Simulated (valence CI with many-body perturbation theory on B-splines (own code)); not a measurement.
## Lv CII: E2, M1 decay

Computed by valence CI with perturbative core correlation (CI+MBPT): five valence electrons over a frozen Dirac-Fock core [Ne], radial functions for each j: 11 s, 11 p, 10 d, 8 f, 5 g, 2 h, with the one-electron correlation potential Σ1, the two-electron term Σ2, the three-electron term Σ3, Breit, model QED; selected CI, second order for the rest, scaled by the run's own slope (own B-spline code, finite nucleus).

No measured spectrum was set against this ion. As an estimate, large intervals hold to a few tenths of a per cent, small ones and those within an open d or f shell to about a per cent. Among the levels kept, up to 4100 cm⁻¹ of a level comes from second order outside the variational space, and about a tenth of that is noise between levels of different J, which matters for small intervals. The start configuration was taken from a lighter ion of the sequence.

Lines 1 to 50 of 78 in falling wavelength, among levels below 73200 × 10³ cm⁻¹, chosen from the decays that carry over 1 % of a level's rate. Wavelengths and rates use the calculated energies. Electric multipoles are in the length gauge with retardation, E1 and E2 with the static RPA response of the core. M1 uses the relativistic operator with retardation. S is in atomic units (e²a₀⁴ for E2 and M2, e²a₀⁶ for E3), for M1 in squared Bohr magnetons. Weak lines are less certain than strong ones. Lines between different terms over intervals too small for the method are left out, as are lines whose strength nearly cancels. The highest levels of a list are the least certain.

Levels are named by their leading jj configuration (3d3/2^4 stands for four electrons in 3d with j = 3/2), which in mixed levels can hold well under half, so a name can repeat and another be missing. Letters in brackets count levels of one name in rising energy.

```
λ vac (nm)                                Upper                               Lower  Type   A (s⁻¹)  S (a.u.)
     2.024       (3s 3p1/2^2 3p3/2 3d5/2) J=9/2      (3s 3p1/2^2 3p3/2 3d3/2) J=7/2    M1  1.34e+09  4.11e+00
     1.936       (3s^2 3p1/2 3p3/2 3d5/2) J=9/2      (3s^2 3p1/2 3p3/2 3d3/2) J=7/2    M1  1.45e+09  3.89e+00
    0.3481  (3s 3p1/2 3p3/2 3d3/2 3d5/2) J=11/2      (3s 3p1/2^2 3d3/2 3d5/2) J=9/2    M1  7.34e+10  1.38e+00
    0.3478   (3s 3p1/2 3p3/2 3d3/2 3d5/2) J=5/2  (3s 3p1/2^2 3d3/2 3d5/2) J=3/2 [a]    M1  1.57e+11  1.47e+00
    0.3435   (3s^2 3p1/2 3p3/2 3d5/2) J=7/2 [a]          (3s^2 3p1/2^2 3d5/2) J=5/2    M1  2.10e+11  2.52e+00
    0.3435   (3s^2 3p1/2 3p3/2 3d5/2) J=7/2 [a]          (3s^2 3p1/2^2 3d5/2) J=5/2    E2  5.33e+09  1.82e-05
    0.3432           (3s^2 3p3/2^2 3d5/2) J=7/2  (3s^2 3p1/2 3p3/2 3d5/2) J=7/2 [b]    M1  3.10e+10  3.72e-01
    0.3431           (3s^2 3p3/2^2 3d5/2) J=9/2  (3s^2 3p1/2 3p3/2 3d5/2) J=7/2 [b]    M1  1.05e+11  1.57e+00
    0.3431           (3s^2 3p3/2^2 3d5/2) J=9/2  (3s^2 3p1/2 3p3/2 3d5/2) J=7/2 [b]    E2  1.15e+10  4.89e-05
    0.3429           (3s^2 3p3/2^2 3d5/2) J=1/2      (3s^2 3p1/2 3p3/2 3d5/2) J=1/2    M1  4.02e+10  1.20e-01
    0.3423           (3s^2 3p3/2^2 3d5/2) J=9/2  (3s^2 3p1/2 3p3/2 3d5/2) J=5/2 [b]    E2  1.90e+10  7.96e-05
    0.3418       (3s^2 3p1/2 3p3/2 3d5/2) J=9/2          (3s^2 3p1/2^2 3d5/2) J=5/2    E2  3.95e+10  1.64e-04
    0.3414   (3s^2 3p1/2 3p3/2 3d3/2) J=5/2 [a]          (3s^2 3p1/2^2 3d3/2) J=3/2    M1  1.15e+11  1.02e+00
    0.3414   (3s^2 3p1/2 3p3/2 3d3/2) J=5/2 [a]          (3s^2 3p1/2^2 3d3/2) J=3/2    E2  2.00e+10  4.97e-05
    0.3412   (3s^2 3p1/2 3p3/2 3d5/2) J=3/2 [a]          (3s^2 3p1/2^2 3d5/2) J=5/2    M1  1.22e+11  7.21e-01
    0.3406   (3s^2 3p1/2 3p3/2 3d5/2) J=5/2 [a]          (3s^2 3p1/2^2 3d5/2) J=5/2    M1  1.28e+11  1.12e+00
    0.3405   (3s^2 3p1/2 3p3/2 3d3/2) J=1/2 [a]          (3s^2 3p1/2^2 3d3/2) J=3/2    M1  2.21e+11  6.48e-01
    0.3403           (3s^2 3p1/2 3p3/2^2) J=3/2          (3s^2 3p1/2^2 3p3/2) J=3/2    M1  3.60e+11  2.10e+00
    0.3403           (3s^2 3p1/2 3p3/2^2) J=3/2          (3s^2 3p1/2^2 3p3/2) J=3/2    E2  2.09e+10  3.41e-05
    0.3402           (3s^2 3p3/2^2 3d5/2) J=7/2  (3s^2 3p1/2 3p3/2 3d5/2) J=5/2 [a]    M1  1.72e+11  2.01e+00
    0.3402           (3s^2 3p3/2^2 3d5/2) J=7/2  (3s^2 3p1/2 3p3/2 3d5/2) J=5/2 [a]    E2  1.17e+10  3.82e-05
    0.3398       (3s^2 3p3/2^2 3d5/2) J=5/2 [a]      (3s^2 3p1/2 3p3/2 3d5/2) J=1/2    E2  1.96e+10  4.75e-05
    0.3397       (3s^2 3p1/2 3p3/2 3d3/2) J=7/2          (3s^2 3p1/2^2 3d3/2) J=3/2    E2  4.39e+10  1.42e-04
    0.3396           (3s^2 3p3/2^2 3d5/2) J=7/2  (3s^2 3p1/2 3p3/2 3d5/2) J=3/2 [a]    E2  2.75e+10  8.88e-05
    0.3396       (3s^2 3p3/2^2 3d5/2) J=5/2 [a]  (3s^2 3p1/2 3p3/2 3d5/2) J=3/2 [b]    M1  1.31e+11  1.14e+00
    0.3396       (3s^2 3p3/2^2 3d5/2) J=5/2 [a]  (3s^2 3p1/2 3p3/2 3d5/2) J=3/2 [b]    E2  1.94e+10  4.70e-05
    0.3393                 (3s^2 3p3/2^3) J=3/2          (3s^2 3p1/2 3p3/2^2) J=1/2    M1  8.99e+10  5.21e-01
    0.3393                 (3s^2 3p3/2^3) J=3/2          (3s^2 3p1/2 3p3/2^2) J=1/2    E2  2.61e+10  4.19e-05
    0.3390           (3s^2 3p3/2^2 3d5/2) J=7/2      (3s^2 3p1/2 3p3/2 3d5/2) J=9/2    M1  4.20e+10  4.86e-01
    0.3390           (3s^2 3p3/2^2 3d5/2) J=7/2      (3s^2 3p1/2 3p3/2 3d5/2) J=9/2    E2  3.47e+10  1.11e-04
    0.3389           (3s^2 3p3/2^2 3d5/2) J=9/2      (3s^2 3p1/2 3p3/2 3d5/2) J=9/2    M1  1.48e+11  2.14e+00
    0.3389           (3s^2 3p3/2^2 3d5/2) J=9/2      (3s^2 3p1/2 3p3/2 3d5/2) J=9/2    E2  3.87e+10  1.54e-04
    0.3388           (3s^2 3p1/2 3p3/2^2) J=5/2          (3s^2 3p1/2^2 3p3/2) J=3/2    E2  7.36e+10  1.76e-04
    0.3388           (3s^2 3p1/2 3p3/2^2) J=5/2          (3s^2 3p1/2^2 3p3/2) J=3/2    M1  6.00e+10  5.19e-01
    0.3384   (3s^2 3p1/2 3p3/2 3d5/2) J=5/2 [b]          (3s^2 3p1/2^2 3d5/2) J=5/2    M1  1.11e+11  9.57e-01
    0.3380           (3s^2 3p3/2^2 3d5/2) J=1/2  (3s^2 3p1/2 3p3/2 3d5/2) J=5/2 [a]    E2  8.60e+10  6.78e-05
    0.3375           (3s^2 3p3/2^2 3d5/2) J=1/2  (3s^2 3p1/2 3p3/2 3d5/2) J=3/2 [a]    M1  3.23e+11  9.21e-01
    0.3373           (3s^2 3p3/2^2 3d5/2) J=7/2  (3s^2 3p1/2 3p3/2 3d5/2) J=7/2 [a]    M1  1.15e+11  1.31e+00
    0.3373           (3s^2 3p3/2^2 3d5/2) J=7/2  (3s^2 3p1/2 3p3/2 3d5/2) J=7/2 [a]    E2  1.36e+10  4.24e-05
    0.3372           (3s^2 3p3/2^2 3d5/2) J=9/2  (3s^2 3p1/2 3p3/2 3d5/2) J=7/2 [a]    M1  1.11e+11  1.58e+00
    0.3372           (3s^2 3p3/2^2 3d5/2) J=9/2  (3s^2 3p1/2 3p3/2 3d5/2) J=7/2 [a]    E2  3.23e+10  1.26e-04
    0.3366                 (3s^2 3p3/2^3) J=3/2          (3s^2 3p1/2 3p3/2^2) J=5/2    E2  1.13e+11  1.74e-04
    0.3366                 (3s^2 3p3/2^3) J=3/2          (3s^2 3p1/2 3p3/2^2) J=5/2    M1  9.22e+10  5.22e-01
    0.3361           (3s^2 3p1/2 3p3/2^2) J=1/2          (3s^2 3p1/2^2 3p3/2) J=3/2    M1  1.85e+11  5.20e-01
    0.3361           (3s^2 3p1/2 3p3/2^2) J=1/2          (3s^2 3p1/2^2 3p3/2) J=3/2    E2  5.40e+10  4.14e-05
    0.3360   (3s^2 3p1/2 3p3/2 3d5/2) J=3/2 [b]          (3s^2 3p1/2^2 3d5/2) J=5/2    M1  1.19e+11  6.69e-01
    0.3358           (3s^2 3p3/2^2 3d5/2) J=3/2  (3s^2 3p1/2 3p3/2 3d5/2) J=5/2 [b]    M1  1.62e+11  9.11e-01
    0.3352                 (3s^2 3p3/2^3) J=3/2          (3s^2 3p1/2 3p3/2^2) J=3/2    M1  3.69e+11  2.06e+00
    0.3352                 (3s^2 3p3/2^3) J=3/2          (3s^2 3p1/2 3p3/2^2) J=3/2    E2  2.15e+10  3.25e-05
    0.3351       (3s^2 3p3/2^2 3d5/2) J=5/2 [b]  (3s^2 3p1/2 3p3/2 3d5/2) J=5/2 [b]    M1  1.84e+11  1.54e+00
```

Cost: the run behind this needed 2.7 min of wall time on one thread of Arm Neoverse V2. The host was shared with other jobs, which can slow a run.
